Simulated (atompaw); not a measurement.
## Plane-wave convergence, PAW (atompaw) potential for lead

```
Element                 : lead
Generator               : atompaw 4.2.0.5
Type                    : PAW
Functional              : LDA (PW92)
Relativity              : scalar-relativistic
Frozen core             : [Kr] 4d10 4f14
Valence charge          : 22
Reference configuration : 5s2 5p6 5d10 6s2 6p1 (charge +1)
Partial waves           : 5s (bound): rc 1.65 bohr; 6s (bound): rc 1.90 bohr; 5p (bound): rc 1.20 bohr; 6p (bound): rc 1.90 bohr; 5d (bound): rc 1.90 bohr; 5d channel at 0.3 Ry: rc 1.90 bohr
Local potential         : bessel scheme, radius 1.35 bohr
Core correction         : smooth core density matched at 1.50 bohr
Augmentation charge     : sinc compensation charge, radius 1.40 bohr; PAW radius 1.90 bohr; waves and projectors: modrrkj vanderbiltortho
```

The pseudo-atom Hamiltonian at the reference potential is diagonalised in spherical Bessel functions j_l(qr) that vanish at 20 bohr, with q² up to the cutoff. All-electron valence levels (Ry): 5s -11.1865, 6s -1.4397, 5p -6.8895, 6p -0.7458, 5d -2.1337.

Question: How do the lowest levels (Ry) of each channel move with the cutoff, and are there ghosts?

Answer:

```tsv
cutoff (Ry)	s #1	s #2	s #3	p #1	p #2	p #3	d #1	d #2	f #1	f #2	Σ f·Δε (mRy)
8	-10.6528	-1.2199	-0.2860	-1.8626	-0.3679	-0.1194	-1.1476	-0.1693	-0.0606	0.0303	41907.3
15	-11.1609	-1.4148	-0.3197	-4.9732	-0.6952	-0.1824	-1.9610	-0.2049	-0.0608	0.0297	13376.4
30	-11.1848	-1.4395	-0.3243	-6.8450	-0.7457	-0.1903	-2.1321	-0.2143	-0.0609	0.0295	286.7
45	-11.1863	-1.4397	-0.3244	-6.8883	-0.7458	-0.1904	-2.1335	-0.2143	-0.0609	0.0294	9.9
70	-11.1865	-1.4398	-0.3244	-6.8892	-0.7458	-0.1904	-2.1336	-0.2143	-0.0609	0.0294	2.1
100	-11.1865	-1.4398	-0.3244	-6.8895	-0.7458	-0.1904	-2.1337	-0.2143	-0.0609	0.0294	0.4
400	-11.1865	-1.4398	-0.3244	-6.8895	-0.7458	-0.1904	-2.1337	-0.2143	-0.0609	0.0294	0.0
```

Result: no extra level below or beside the all-electron valence levels (s, p, d, f tested); 10 mRy is reached at 45 Ry and 1 mRy at 80 Ry.

Run time: the atompaw run behind this took 11 s of wall time on one thread (processor not recorded).
